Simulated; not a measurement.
All-electron atom: Rn2+ in [Xe] 4f14 5d8 6s2 6p4 7s2 (not the ground configuration). Calculated with a radial shooting solver on a logarithmic mesh with Libxc functionals: scalar-relativistic Kohn-Sham, r2SCAN, spin-polarised, spherical densities, finite nucleus; open shells are filled with parallel spins first (spin-orbit coupling, left out, can overturn this in heavy ions); meta-GGA in the generalised Kohn-Sham scheme; Fermi nuclear charge, rms radius 5.6915 fm.

Radial electron density D(r) = 4 pi r^2 rho(r):

| r (bohr) | D(r) (e/bohr) | spin D(r) |
|---|---|---|
| 0.001761 | 33.09 | -0.0000490 |
| 0.00205 | 39.88 | -0.0000444 |
| 0.002406 | 48.08 | -0.0000278 |
| 0.002823 | 57.35 | 0.0000104 |
| 0.003287 | 67.02 | 0.0000806 |
| 0.003857 | 77.84 | 0.000214 |
| 0.004527 | 88.89 | 0.000447 |
| 0.00527 | 99.02 | 0.000813 |
| 0.006184 | 108.5 | 0.00144 |
| 0.007257 | 116.0 | 0.00243 |
| 0.008448 | 120.5 | 0.00387 |
| 0.009914 | 121.8 | 0.00615 |
| 0.01163 | 119.8 | 0.00950 |
| 0.01354 | 115.6 | 0.0140 |
| 0.01589 | 110.6 | 0.0203 |
| 0.01865 | 107.7 | 0.0285 |
| 0.02171 | 109.4 | 0.0381 |
| 0.02548 | 117.7 | 0.0499 |
| 0.0299 | 132.2 | 0.0633 |
| 0.03481 | 148.3 | 0.0781 |
| 0.04085 | 161.7 | 0.0980 |
| 0.04794 | 165.4 | 0.127 |
| 0.05581 | 157.8 | 0.171 |
| 0.06549 | 142.9 | 0.239 |
| 0.07686 | 131.2 | 0.324 |
| 0.08948 | 131.7 | 0.395 |
| 0.105 | 144.2 | 0.408 |
| 0.1232 | 156.2 | 0.313 |
| 0.1434 | 152.6 | 0.141 |
| 0.1683 | 129.8 | -0.00201 |
| 0.1975 | 102.5 | 0.0679 |
| 0.23 | 91.14 | 0.389 |
| 0.2699 | 98.45 | 0.790 |
| 0.3167 | 108.4 | 0.879 |
| 0.3687 | 102.6 | 0.537 |
| 0.4327 | 79.60 | 0.0719 |
| 0.5077 | 53.95 | 0.104 |
| 0.5911 | 38.67 | 0.838 |
| 0.6937 | 32.04 | 1.94 |
| 0.814 | 27.90 | 2.65 |
| 0.9476 | 22.24 | 2.63 |
| 1.112 | 15.57 | 2.23 |
| 1.305 | 10.58 | 1.92 |
| 1.519 | 7.753 | 1.83 |
| 1.783 | 5.733 | 1.73 |
| 2.092 | 3.936 | 1.39 |
| 2.436 | 2.527 | 0.910 |
| 2.858 | 1.601 | 0.444 |
| 3.354 | 1.152 | 0.160 |
| 3.905 | 0.8554 | 0.0389 |
| 4.582 | 0.5246 | -0.00161 |
| 5.377 | 0.2386 | -0.00618 |
| 6.26 | 0.08041 | -0.00313 |
| 7.346 | 0.01707 | -0.000855 |
| 8.621 | 0.002293 | -0.000141 |
| 10.04 | 0.0002132 | -0.0000153 |

D(r) has 4 maxima, at r = 0.00976, 0.0464, 0.129, 0.327 bohr, and minima at 0.0193, 0.0826, 0.232 bohr, inside which lie 1.87, 10.94, 30.03 electrons.

Timing: the calculation behind this took 0.37 s of wall time on one thread (processor not recorded).
